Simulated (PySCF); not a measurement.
Spectrum to structure. Theory: PySCF 2.14.0, density-fitted response routines, TDDFT CAM-B3LYP/def2-SVPD, vertical, gas phase, core orbitals frozen in the response. Geometries: PBE0-D3(BJ)/def2-SVP, one conformer each.

```json
{"state": "S1", "ν̃ (cm⁻¹)": "52190", "f": "0.0028", "main configurations (H = HOMO, L = LUMO)": "H→L (89%), H→L+3 (8%)"}
{"state": "S2", "ν̃ (cm⁻¹)": "55630", "f": "0.0023", "main configurations (H = HOMO, L = LUMO)": "H→L+1 (94%)"}
{"state": "S3", "ν̃ (cm⁻¹)": "56290", "f": "0.194", "main configurations (H = HOMO, L = LUMO)": "H→L+2 (92%)"}
{"state": "S4", "ν̃ (cm⁻¹)": "61140", "f": "0.0006", "main configurations (H = HOMO, L = LUMO)": "H→L+3 (43%), H→L+4 (39%)"}
{"state": "S5", "ν̃ (cm⁻¹)": "62280", "f": "0.0022", "main configurations (H = HOMO, L = LUMO)": "H→L+4 (52%), H→L+3 (34%)"}
{"state": "S6", "ν̃ (cm⁻¹)": "63380", "f": "0.022", "main configurations (H = HOMO, L = LUMO)": "H→L+5 (94%)"}
```

Question: Which structure fits?
A. `[SiH3]N1CCCC1`
B. `C/C=C\C=C/O[SiH3]`
C. `CN([SiH3])C1CC1`
D. `FC1=CC[SiH2]C1`

Answer: D. Its S1, at 6.47 eV, is the highest among the candidates; the nearest of the others has S1 at 6.08 eV. S1 is HOMO→LUMO (89%), HOMO→LUMO+3 (8%). Löwdin shares by element: HOMO carbon 70% or more, fluorine 11% (atoms not listed hold the other 19%); LUMO silicon 33%, carbon 27% or more (atoms not listed hold the other 40%). At the same level the other candidates give, for their lowest levels:
- `CN([SiH3])C1CC1`: 6.08 eV (f 0.016); 6.60 eV (f 0.016); 6.81 eV (f 0.018); 6.99 eV (f 0.033); 7.23 eV (f 0.021); T1 5.88 eV; HOMO -7.81, LUMO 1.31 eV
- `[SiH3]N1CCCC1`: 5.60 eV (f 0.009); 6.38 eV (f 0.021); 6.49 eV (f 0.015); 6.65 eV (f 0.015); 6.77 eV (f 0.037); T1 5.45 eV; HOMO -7.49, LUMO 1.20 eV
- `C/C=C\C=C/O[SiH3]`: 5.32 eV (f 0.854); 5.50 eV (f 0.013); 6.21 eV (f 0.016); 6.26 eV (f 0.001); 6.52 eV (f 0.006); T1 2.96 eV; HOMO -7.15, LUMO 0.55 eV
Triplets come from the Tamm–Dancoff approximation.

Cost: 4 timed runs behind this (TDDFT CAM-B3LYP/def2-SVPD; inputs of 13 to 17 atoms) needed 35 to 86 s of wall time each, on one thread (processor not recorded).
